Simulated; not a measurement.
Effect of the nuclear size on neutral roentgenium, [Rn] 5f14 6d10 7s1. Calculated with a radial shooting solver on a logarithmic mesh with Libxc functionals: Dirac Kohn-Sham, BLYP, spin-unpolarised, spherical densities, finite nucleus; Fermi nuclear charge, rms radius 6.05 fm. The rms radius is varied about that value; shifts are against it.

| rms radius (fm) | total energy shift (eV) | density at nucleus (e/bohr^3) | 1s1/2 shift (meV) | 2s1/2 shift (meV) | 6s1/2 shift (meV) | 6p1/2 shift (meV) | 7s1/2 shift (meV) | 6d5/2 shift (meV) | 7p1/2 (empty) shift (meV) |
|---|---|---|---|---|---|---|---|---|---|
| 4.987 | -805 | 3.813e+07 | -288000 | -60700 | -301 | -43.1 | -31.4 | 5.57 | -1.28 |
| 5.8525 | -152 | 3.298e+07 | -54400 | -11500 | -56.8 | -8.17 | -5.92 | 1.05 | -0.243 |
| 6.0522 | 0 | 3.199e+07 | 0.000 | 0.000 | 0.000 | 0.000 | 0.000 | 0.000 | 0.000 |
| 6.4032 | 269 | 3.04e+07 | 96100 | 20200 | 100 | 14.5 | 10.4 | -1.86 | 0.431 |
| 6.8027 | 576 | 2.877e+07 | 206000 | 43300 | 215 | 31.1 | 22.3 | -3.99 | 0.927 |

Slopes of the eigenvalues against <r^2> in GHz/fm^2, as finite differences over the two radii next to the reference (eigenvalue slopes, not the field-shift constants of lines): 1s1/2 5390000, 2s1/2 1140000, 6s1/2 5630, 6p1/2 811, 7s1/2 586, 6d5/2 -104, 7p1/2 (empty) 24.2.

Timing: 5 timed runs behind this took 0.32 to 0.35 s of wall time each (median 0.34 s), on one thread (processor not recorded).
